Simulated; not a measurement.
Results of a calculation; reference values are marked as such.
Question: These are the eigenvalues of the occupied orbitals of an atom or ion with whole-number occupations (eV). Code: a radial shooting solver on a logarithmic mesh with Libxc functionals. Model: scalar-relativistic Kohn-Sham, PW91, spin-polarised, spherical densities, finite nucleus; Fermi nuclear charge, rms radius of each element as measured or else 0.836 A^(1/3) + 0.57 fm.

1s up: -95873.42
1s down: -95873.38
2s up: -17390.21
2s down: -17390.19
2p up: -14798.84
2p down: -14798.81
3s up: -4249.955
3s down: -4249.932
3p up: -3514.362
3p down: -3514.335
3d up: -2796.501
3d down: -2796.476
4s up: -1007.743
4s down: -1007.703
4p up: -766.7163
4p down: -766.6740
4d up: -497.8026
4d down: -497.7553
4f up: -203.6139
4f down: -203.5613
5s up: -195.4322
5s down: -195.3187
5p up: -125.8888
5p down: -125.7742
5d up: -48.6974
5d down: -48.4431
6s up: -28.4205
6s down: -27.2515
6p up: -15.1019
6p down: -13.7600

Which element is it, and in what charge state? The configuration may be excited. Open shells, if any, are filled with parallel spins first.

Answer: Z = 85, astatine, charge +1: At+ in [Hg] 6p4. The list shows which subshells hold electrons but not how many an open one holds; the 1s level, -3523.3 hartree, gives Z - s = 83.9 by -(Z - s)^2/2, which with screening and relativity narrows Z to a few neighbours, and the depths of the outer levels then fix element, charge and occupations together.

Time and hardware: the calculation behind this took 0.32 s of wall time on one thread (processor not recorded).
